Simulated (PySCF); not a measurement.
# Ionisation energy of Md⁵⁷⁺ by level of theory

Md⁵⁷⁺ [Kr] 4d8 (3F) → Md⁵⁸⁺ [Kr] 4d7 (4F), as a difference of total energies. Computed with PySCF 2.14 in an even-tempered Gaussian basis (18 s from 8.6 bohr⁻², ratio 2.5; 14 p from 11 bohr⁻², ratio 2.5; 8 d from 11 bohr⁻², ratio 2.5; 4 f from 51 bohr⁻², ratio 2.7; 3 g from 77 bohr⁻², ratio 2.7), with the spin-free X2C one-electron Hamiltonian (Gaussian nucleus). Correlated levels: outer shells: [Ar] 3d10 frozen; virtual orbitals above 40 to 60 times the deepest correlated orbital energy dropped. The calculations carry no spin-orbit coupling.

```csv
method,ionisation energy (eV)
UHF,3710.5
LDA,3712.5
PBE,3712.6
PBE0,3712.7
r2SCAN,3713.2
MP2 (outer shells),3711.0
SCS-MP2 (outer shells),3711.0
```

Spin-orbit coupling is strong in these open shells (close to jj coupling). The scalar numbers leave it out and a first-order estimate fails, so it can dominate the gap to the real levels.

Breit and QED terms and the two-electron picture change are absent.

For comparison: 3675 ± 6 eV (theoretical estimate listed by NIST; NIST Atomic Spectra Database, ionization energies).
